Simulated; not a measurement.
Input (SVWN5/def2-TZVP):

Input:
```yaml
crystal:
  periodic: [false, false, false]
  atoms:
    - {symbol: Si, position_ang: [0.37905529, 0.37458605, 1.09033515]}
    - {symbol: Cl, position_ang: [1.11439094, 1.83057975, -0.21844460]}
    - {symbol: Br, position_ang: [-0.69289771, -1.03897316, -0.33003239]}
basis:
  gaussian:
    orbitals: def2-TZVP
hamiltonian:
  xc: {name: SVWN5}
relax: {f_tol: 0.003, max_steps: 100}
```

Output:

```
Functional definition: SVWN5
integrals: 0.05 GiB planned
884 factors; their error is unknown
mean field: 0.32 GiB planned
mean field evaluation 1: about -90280.4751 eV, gradient 1.8e1 eV
mean field evaluation 2: about -90280.0950 eV, gradient 2.1e1 eV
mean field evaluation 4: about -90281.1017 eV, gradient 2.2e0 eV
mean field evaluation 8: about -90281.0869 eV, gradient 6.4e-2 eV
mean field evaluation 16: about -90281.0869 eV, gradient 5.9e-5 eV
mean field -90281.08693083 eV, -3317.7687499894 hartree, gradient 5.9e-5 eV, S^2 0.000000; 0 other end points of the search recorded, 0 dependent functions left out
the calculation of the forces begins
reference -90281.08695982 eV, -3317.7687510549 hartree; 33, 33 occupied and 89, 89 virtual orbitals, 884 factors
relax step   1: F+E_penalty+E_count = -90281.08693083 eV  Δ(F+E_penalty+E_count) = +0.000e0 eV  max|allowed force component| = 3.615e-1 eV/Å  Δτ_max = 0.0000 Å  (27 SCF iters, accepted)
these checks for a lower state are left out or cut short: starts, cluster_reference, orbital_swaps, neighbouring_geometries, increment
integrals: 0.05 GiB planned
884 factors; their error is unknown
mean field: 0.32 GiB planned
mean field -90281.09526912 eV, -3317.7690564160 hartree, gradient 1.5e-5 eV, S^2 0.000000; 0 other end points of the search recorded, 0 dependent functions left out
the calculation of the forces begins
reference -90281.09529796 eV, -3317.7690574757 hartree; 33, 33 occupied and 89, 89 virtual orbitals, 884 factors
relax step   2: F+E_penalty+E_count = -90281.09526912 eV  Δ(F+E_penalty+E_count) = -8.338e-3 eV  max|allowed force component| = 1.099e-1 eV/Å  Δτ_max = 0.0347 Å  (29 SCF iters, accepted)
these checks for a lower state are left out or cut short: starts, cluster_reference, orbital_swaps, neighbouring_geometries, increment
integrals: 0.05 GiB planned
884 factors; their error is unknown
mean field: 0.32 GiB planned
mean field evaluation 32: about -90281.0959 eV, gradient 1.4e-5 eV
mean field -90281.09590324 eV, -3317.7690797194 hartree, gradient 1.4e-5 eV, S^2 0.000000; 0 other end points of the search recorded, 0 dependent functions left out
the calculation of the forces begins
reference -90281.09593208 eV, -3317.7690807792 hartree; 33, 33 occupied and 89, 89 virtual orbitals, 884 factors
relax step   3: F+E_penalty+E_count = -90281.09590324 eV  Δ(F+E_penalty+E_count) = -6.341e-4 eV  max|allowed force component| = 1.190e-3 eV/Å  Δτ_max = 0.0088 Å  (30 SCF iters, accepted)
integrals: 0.05 GiB planned
884 factors; their error is unknown
mean field: 0.32 GiB planned
mean field -90281.09590324 eV, -3317.7690797194 hartree, gradient 1.4e-5 eV, S^2 0.000000; 1 other end points of the search recorded, 0 dependent functions left out
the calculation of the forces begins
reference -90281.09593208 eV, -3317.7690807792 hartree; 33, 33 occupied and 89, 89 virtual orbitals, 884 factors
Total energy: -90281.09593208 eV, -3317.7690807792 hartree
Atom 0 at     0.377032     0.371954     1.087487 Å, force     0.000687     0.001190    -0.000422 eV/Å
Atom 1 at     1.100703     1.808833    -0.219229 Å, force    -0.000435    -0.000860     0.000771 eV/Å
Atom 2 at    -0.677187    -1.014595    -0.326400 Å, force    -0.000252    -0.000330    -0.000348 eV/Å
Dipole moment:     0.027261     0.008601     0.164509 e Å
```
